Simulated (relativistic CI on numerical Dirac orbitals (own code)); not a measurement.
Computed by Dirac-Coulomb-Breit CI, KLI orbitals optimised for each configuration, a model potential for QED, unscaled Slater integrals (own radial code, finite nucleus).

The strongest absorption lines from the ground level of an ion, among the configurations computed and to levels below about 511 eV (vacuum wavelength in nm, gf): 2.4490 (2.8e-06), 3.5352 (8e-05), 3.6391 (0.11), 3.6954 (0.87), 3.7579 (0.011), 4.4291 (0.00074), 10.173 (1.9), 21.135 (0.25).

(1) Which ion is it?
A. Ac²⁹⁺
B. Fr²⁵⁺
C. Ac²⁵⁺
D. Ac²⁷⁺

## Answers

(1) D. Ac²⁷⁺ has 62 electrons and the ground level 4f¹⁴5s² ¹S0; the strongest line goes to 4f¹⁴5s5p ¹P°1. The pattern of lines fixes the number of electrons, and along that sequence the line energies rise steadily with the charge (about as its square where n changes within one kind of shell, about linearly where n is kept but much faster in heavy ions where fine structure, which grows about as Z⁴, sets the gap, and irregularly where shells cross), which fixes Z. Configurations outside the model, such as inner-shell arrays, can give stronger lines. At this charge energies of transitions that change n are usually good to better than 1 %, and those within a shell (Δn = 0) to a few per cent.

LS names give the leading component of a level, which can be under half, so a name can repeat, a term be missing and a line seem to break the LS rules.

Timing: the run behind this took 3.1 s of wall time on one thread of Arm Neoverse V2. The host was shared with other jobs.
